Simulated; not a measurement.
Cost and result up the ladder for cis-Ni(H2O)2(tfac)2 (C10H12F6NiO6) (35 atoms). Charge 0, multiplicity 3. Geometry: PBE-D4/def2-SVP.

```xyz
35

C    -1.112   -1.503    0.695
C    -2.299   -1.431    1.626
C    -0.015   -2.338    1.052
C     1.164   -2.458    0.306
C     2.239   -3.459    0.771
C    -0.856    2.383   -1.220
C    -1.818    3.389   -1.814
C    -0.480    2.537    0.146
C     0.451    1.728    0.810
C     0.651    1.942    2.323
F     2.358   -4.465   -0.125
F     1.967   -4.010    1.975
F     3.440   -2.845    0.859
F     0.067    0.915    2.996
F     0.101    3.090    2.780
F     1.957    1.950    2.646
Ni    0.509   -0.184   -1.301
O    -0.407   -0.966   -3.071
O     2.462    0.225   -2.084
O    -1.169   -0.766   -0.346
O     1.487   -1.845   -0.765
O    -0.438    1.455   -1.984
O     1.149    0.764    0.353
H    -0.773   -0.080   -3.295
H    -1.158   -1.402   -2.617
H     2.782   -0.660   -1.790
H     2.752    0.807   -1.351
H    -3.221   -1.219    1.052
H    -2.131   -0.577    2.317
H    -2.425   -2.345    2.237
H    -0.098   -2.934    1.969
H    -2.751    3.435   -1.217
H    -2.060    3.115   -2.857
H    -1.374    4.406   -1.798
H    -0.951    3.347    0.719
```

The program on 2 threads of AMD EPYC 7R13 on a shared host and a share (18 GiB) of an NVIDIA H100 80GB HBM3. Times are rough, and most runs start from the orbitals of an earlier one. PBE0-D4/def2-TZVP serves as the yardstick here, not as an exact answer. Differences are given only for rows in sets of like size (and for xTB, whose basis is part of the method), since another set adds its own error. Binding counts from free atoms at the same level (C triplet, F doublet, Ni triplet, O triplet, H doublet; other spins of the atoms weren't run), without zero-point energy or a counterpoise term.

LC-ωPBE has ω = 0.4 bohr⁻¹. Correlated methods freeze 27 core orbitals; core or outer-core shells of Ni are correlated, in sets that lack core-valence functions. The rows differ in basis, and correlated rows in double-zeta sets carry the largest basis error. Single mean-field runs in def2-TZVP are fitted with def2-universal-jkfit. No other spin state of charge 0 was run.

Correlated methods converge slowly with the basis, most of all in double-zeta sets.

| level | functions | wall time |
| --- | --- | --- |
| PBE-D4/def2-SVP | 399 | 5 s |
| PBE0-D4/def2-SVP | 399 | 6.5 s |
| MP2/def2-SVP | 399 | 6.5 s |
| r2SCAN-D4/def2-TZVP | 799 | 8.5 s |
| PBE-D4/def2-TZVP (with forces) | 799 | 8.5 s |
| PBE0-D4/def2-TZVP | 799 | 11 s |
| LC-ωPBE/def2-TZVP | 799 | 12 s |

Q: Estimate what each level gives for the binding energy per atom (eV).

A: 
| level | binding energy per atom (eV) | difference from PBE0-D4/def2-TZVP (eV) |
| --- | --- | --- |
| PBE-D4/def2-SVP | 4.81 | – |
| PBE0-D4/def2-SVP | 4.63 | – |
| MP2/def2-SVP | 4.46 | – |
| r2SCAN-D4/def2-TZVP | 4.54 | 0.03 |
| PBE-D4/def2-TZVP (with forces) | 4.68 | 0.16 |
| PBE0-D4/def2-TZVP | 4.51 | 0.00 |
| LC-ωPBE/def2-TZVP | 4.48 | -0.03 |
